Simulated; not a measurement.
1,2-elimination

Start structure (SiH2O2F2, singlet), relaxed at PBE0-D4/def2-TZVP:

```json
{"atom": "Si1", "x (Å)": "-0.1375", "y (Å)": "0.0605", "z (Å)": "0.3158"}
{"atom": "O2", "x (Å)": "1.2599", "y (Å)": "0.0812", "z (Å)": "-0.4961"}
{"atom": "O3", "x (Å)": "-1.1397", "y (Å)": "-1.0121", "z (Å)": "-0.3429"}
{"atom": "H4", "x (Å)": "-1.1566", "y (Å)": "-1.0998", "z (Å)": "-1.2962"}
{"atom": "F5", "x (Å)": "-0.7528", "y (Å)": "1.5180", "z (Å)": "0.3426"}
{"atom": "F6", "x (Å)": "0.0506", "y (Å)": "-0.3474", "z (Å)": "1.8248"}
{"atom": "H7", "x (Å)": "1.8762", "y (Å)": "0.7996", "z (Å)": "-0.3478"}
```

The step: SiH₂O₂F₂ ([OH][Si]([OH])([F])[F]) → SiOF₂ ([O][Si]([F])[F]) + H₂O (still joined by a long Si–O bond); bonds formed: O2–H4; bonds broken: O3–H4; bonds weakened to dative contacts: Si1–O2. Computed with an electronic-structure code (basis: def2-TZVPP and def2-QZVPP); correlated methods freeze the cores. Extrapolation: Hartree–Fock as exp(−7.88 √X), correlation as X^−2.97. Energies below are by CCSD(T) at an estimated basis limit (MP2 extrapolated from triple and quadruple zeta, plus CCSD(T) − MP2 in triple zeta).

**Question.** What are the electronic barrier and the energy of the step, from the start structure to the end structure? (Judge from chemistry; the value comes from the calculation.)

**Answer.** Computed: Barrier 57.38 kcal/mol; step energy 52.24 kcal/mol (uphill); reverse barrier, their difference, 5.14 kcal/mol. Barrier and step energy count from the start structure, the reverse barrier from the end structure.

The saddle point: One imaginary mode of 810i cm⁻¹.
```json
{"pair": "O2–H4", "start (Å)": "2.81", "saddle (Å)": "1.09", "end (Å)": "0.97"}
{"pair": "Si1–O2", "start (Å)": "1.62", "saddle (Å)": "1.81", "end (Å)": "1.88"}
{"pair": "O3–H4", "start (Å)": "0.96", "saddle (Å)": "1.54", "end (Å)": "2.42"}
```

Zero-point energy (harmonic, PBE0-D4): ZPE is 21.95 kcal/mol at the start and 20.56 kcal/mol at the saddle, so the barrier goes from 57.38 to 55.99 kcal/mol.

First-order rate constant out of the start structure at 298 K by transition-state theory, with harmonic vibrational free energies alone and no tunnelling: ΔA‡ = 56.55 kcal/mol, so k = (kB T/h) exp(−ΔA‡/kB T) ≈ 10^-29 s⁻¹ (an order of magnitude at best: rotation, the number of equivalent paths and anharmonicity are left out).

No T1 diagnostic of these runs exceeds 0.014.

Labels in which every atom is bracketed show which atoms are joined, not bond orders.

For scale, one of the runs: CCSD(T)/def2-TZVPP, 194 basis functions, launched by `dft run in.yaml --threads 4 --pin off --events-out ev --progress --plain --max-ram 9574MiB`. Hardware: 4 CPU threads of an Arm Neoverse V2, shared host. Wall time 48 s; peak host memory 2.4 GiB.
